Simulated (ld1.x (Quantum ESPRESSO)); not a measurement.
# Pseudopotential generation for Au (Z = 79): PAW, LDA (PZ), scalar-relativistic.

* Element: gold (Au)
* Generator: ld1.x (Quantum ESPRESSO) 7.5
* Type: PAW
* Functional: LDA (PZ)
* Relativity: scalar-relativistic
* Frozen core: [Kr] 4d10 4f14
* Valence charge: 19
* Reference configuration: 5s2 5p6 5d9 6s2 6p0
* Partial waves: 5s (bound): rcut 1.30, rcutus 1.65 bohr; 6s (bound): rcut 1.30, rcutus 1.65 bohr; 5p (bound): rcut 1.40, rcutus 1.55 bohr; 6p (bound, empty): rcut 1.40, rcutus 1.55 bohr; 5d (bound): rcut 1.85, rcutus 2.05 bohr; 5d channel at 1.05 Ry: rcut 1.85, rcutus 2.05 bohr
* Local potential: all-electron potential smoothed inside 1.60 bohr (lloc = -1)
* Core correction: a·sin(br)/r model core inside 1.50 bohr
* Augmentation charge: PSQ, radius 1.30 bohr

All-electron outer shells of the reference configuration (LDA (PZ), scalar-relativistic, ld1.x):

```json
{"shell": "4d", "level (eV)": "-328.87", "outermost node (bohr)": "0.20", "outermost maximum (bohr)": "0.41"}
{"shell": "5s", "level (eV)": "-111.65", "outermost node (bohr)": "0.48", "outermost maximum (bohr)": "0.84"}
{"shell": "4f", "level (eV)": "-84.58", "outermost node (bohr)": "–", "outermost maximum (bohr)": "0.37"}
{"shell": "5p", "level (eV)": "-62.77", "outermost node (bohr)": "0.52", "outermost maximum (bohr)": "0.94"}
{"shell": "5d", "level (eV)": "-9.16", "outermost node (bohr)": "0.56", "outermost maximum (bohr)": "1.20"}
{"shell": "6s", "level (eV)": "-6.96", "outermost node (bohr)": "1.11", "outermost maximum (bohr)": "2.27"}
{"shell": "6p", "level (eV)": "-1.25", "outermost node (bohr)": "1.31", "outermost maximum (bohr)": "3.30"}
```

**Question.** Is a potential produced?

**Answer.** No. ld1.x (Quantum ESPRESSO) 7.5 stopped with "new_paw_hamiltonian: negative rho": the spherical valence density built from the smooth waves and the augmentation charge turned negative at some radius.

The calculation behind this lasted 0.21 s of wall time on one thread (processor not recorded).
